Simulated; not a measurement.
Results of a calculation; reference values are marked as such.
Task: Rg, 111 electrons, occupied as [Rn] 5f14 6d9.5 7p1.5 (fractional occupations, a model configuration). Code: a radial shooting solver on a logarithmic mesh with Libxc functionals. Model: scalar-relativistic Kohn-Sham, PBE, spin-unpolarised, spherical densities, finite nucleus; Fermi nuclear charge, rms radius 6.05 fm (estimated from 0.836 A^(1/3) + 0.57 fm). Some entries of the table are withheld. Estimate them.

orbital,occ.,eigenvalue (hartree),<r^2> (bohr^2),<r> (bohr)
1s,2,-6889.941,0.0001453,0.009982
2s,2,-1396.167,0.002114,0.04190
2p,6,(1),0.002181,0.04205
3s,2,-373.0930,0.01374,0.1093
3p,6,-282.2309,0.01639,0.1187
3d,10,-225.9230,0.01399,(2)
4s,2,-105.8619,0.06143,0.2332
4p,6,-76.45077,0.07744,0.2612
4d,10,-55.02041,0.08355,0.2697
4f,14,-34.97011,0.07576,(3)
5s,2,-27.09492,0.2380,0.4614
5p,6,-17.34478,0.3188,(4)
5d,10,-9.58705,0.4112,0.6026
6s,2,-4.78946,1.007,0.9507
5f,14,-2.48551,(5),0.7298
6p,6,-2.22581,1.603,1.196
6d,9.5,-0.37597,3.728,1.786
7p,1.5,-0.08969,20.66,4.202

Result: 
(1) 2p eigenvalue (hartree): -1056.060
(2) 3d <r> (bohr): 0.1095
(3) 4f <r> (bohr): 0.2564
(4) 5p <r> (bohr): 0.5331
(5) 5f <r^2> (bohr^2): 0.6209

The run behind this took 0.3 s (wall time) on one thread (processor not recorded).
